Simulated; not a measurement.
Reaction (ligand exchange at a B–F bond): `C[Se]B(F)F` + HCl → `C[Se]B(F)Cl` + H–F

Gas-phase electronic energies from the program, PBE0-D4/def2-TZVP geometries. CBS: MP2 limit from def2 TZ/QZ plus the TZ coupled-cluster correction, frozen cores. This one scheme is used for every species. DFT in def2-TZVPP. For Se outer-core shells are correlated without core-valence functions, which leaves a few kJ/mol of doubt a bond. Scalar relativity is left out up to krypton. Each species was taken in one conformer, which may not be the lowest.

| level | ΔE (kJ/mol) |
| --- | --- |
| LDA (SPW92) | 53.7 |
| ωB97M-V | 59.0 |
| B2PLYP | 61.0 |
| BLYP | 65.5 |

(1) What does CCSD(T)/CBS give? (An estimate is asked.)

Largest T1 diagnostic among the species: 0.011.

Answers

(1) The calculation gave: +51.8 kJ/mol. The listed levels differ from it by 1.9, 7.2, 9.2, 13.7 kJ/mol.

At CCSD(T), def2-SVP lies +15.1 kJ/mol from the extrapolated value and def2-TZVPP +5.5 kJ/mol. Leaving LDA and LC-ωPBE aside and taking each functional with its dispersion term where it has one, the values, not all of them listed here, spread over 20.1 kJ/mol, from revPBE-D4 to CAM-B3LYP-D4. In def2-TZVPP, CCSD(T) changes the Hartree–Fock value by −21.5 kJ/mol (the triples alone add −4.3 kJ/mol) and MP2 changes it by −30.1 kJ/mol.

CCSD(T)/CBS has its own doubt, a few kJ/mol and more with outer-core shells, so smaller differences from it don't rank the levels.

Wall times of runs on species here (2 to 8 atoms): revPBE-D4/def2-TZVPP single point (4 runs), 0.15 to 1.6 s each; B3LYP-D4/def2-TZVPP single point (4 runs), 0.25 to 3.7 s each; B97M-V/def2-TZVPP single point (4 runs), 0.45 to 7.5 s each; PBE0-D4/def2-TZVP vibrational analysis (4 runs), 1.2 s to 1.8 min each. They ran on 2 to 4 threads of Arm Neoverse V1 or Intel Xeon Platinum 8581C (where recorded). Some hosts were shared, and the program was a development build.
